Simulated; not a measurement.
Polarisability of the neptunium ion Np+, [Rn] 5f4 6d1 7s1, at imaginary frequency. Method: scalar-relativistic Kohn-Sham, LDA (Slater exchange, Perdew-Wang correlation), spin-polarised, spherical densities, finite nucleus; open shells are filled with parallel spins first (spin-orbit coupling, left out, can overturn this in heavy ions); Fermi nuclear charge, rms radius 5.7436 fm; computed with a radial shooting solver on a logarithmic mesh with Libxc functionals. Response by self-consistent Sternheimer equations with the Hartree and adiabatic LDA kernel, the relativistic mass of each level held fixed and spin-orbit coupling left out.

w (hartree),alpha1(iw) (bohr^3)
0.00266,64.70
0.0143,64.27
0.0360,61.99
0.0697,55.93
0.118,45.79
0.186,34.15
0.280,24.09
0.413,16.72
0.605,11.57
0.892,7.817
1.35,4.950
2.12,2.813
3.59,1.366
6.94,0.5070
17.5,0.1135

Static values: alpha1 = 64.72 bohr^3 (9.590 angstrom^3; uncoupled 107.1).

The run behind this took 4.7 s (wall time) on one thread (processor not recorded).
